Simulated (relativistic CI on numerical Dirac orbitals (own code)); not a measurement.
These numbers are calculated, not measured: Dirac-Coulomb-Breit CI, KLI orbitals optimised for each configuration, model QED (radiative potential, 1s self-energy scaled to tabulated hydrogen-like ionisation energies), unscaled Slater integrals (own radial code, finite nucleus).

Configuration list (outside the closed core [Ne]): 3s2 3p6 3d5, 3s2 3p5 3d6, 3s2 3p4 3d7, 3s 3p6 3d6, 3p6 3d7, 3s 3p5 3d7, 3s2 3p6 3d4 4s, 3s2 3p6 3d4 4p, 3s2 3p4 3d6 4s, 3s2 3p6 3d4 4d, 3s2 3p5 3d5 4s, 3s2 3p6 3d4 4f, 3s2 3p4 3d6 4p, 3s2 3p6 3d3 4s2, 3s2 3p5 3d5 4p, 3s2 3p6 3d3 4s 4p, 3s 3p5 3d6 4s, 3s2 3p6 3d3 4s 4d, 3s2 3p6 3d4 5s, 3s2 3p6 3d3 4p2, 3s2 3p5 3d4 4s2, 3s 3p6 3d5 4s, 3s2 3p6 3d4 5d, 3s2 3p6 3d4 5g, 3s2 3p6 3d3 4d2, 3p6 3d5 4s2. Levels of other configurations are missing.

At this charge energies of transitions that change n are usually good to better than 1 %, and those within a shell (Δn = 0) to a few per cent.

Outline of the computed level scheme of Mt LXXXVII. Lowest level of each configuration: 3s2 3p6 3d5 2D_5/2 at 0.00 eV; 3s2 3p5 3d6 4G°_11/2 at 953.21 eV.

Some strong electric-dipole decays among the lowest 45 levels: 3s2 3p5 3d6 2D°_5/2 → 3s2 3p6 3d5 2D_5/2 (1.1e+13 s⁻¹); 3s2 3p5 3d6 2P°_3/2 → 3s2 3p6 3d5 2D_5/2 (9.6e+12 s⁻¹); 3s2 3p5 3d6 2F°_7/2 → 3s2 3p6 3d5 2D_5/2 (3.3e+12 s⁻¹); 3s2 3p5 3d6 4D°_7/2 → 3s2 3p6 3d5 2D_5/2 (1.0e+12 s⁻¹); 3s2 3p5 3d6 2P°_3/2 → 3s2 3p6 3d5 2D_5/2 (2.0e+11 s⁻¹); 3s2 3p5 3d6 2P°_1/2 → 3s2 3p6 3d5 4D_3/2 (5.5e+10 s⁻¹); 3s2 3p5 3d6 2D°_5/2 → 3s2 3p6 3d5 4G_7/2 (5.0e+10 s⁻¹); 3s2 3p5 3d6 4G°_11/2 → 3s2 3p6 3d5 2H_11/2 (4.5e+10 s⁻¹).

LS names give the leading component of a level, which can be under half, so a name can repeat, a term be missing and a line seem to break the LS rules.

The calculation behind this needed 19 s (wall time) on one thread (processor not recorded).
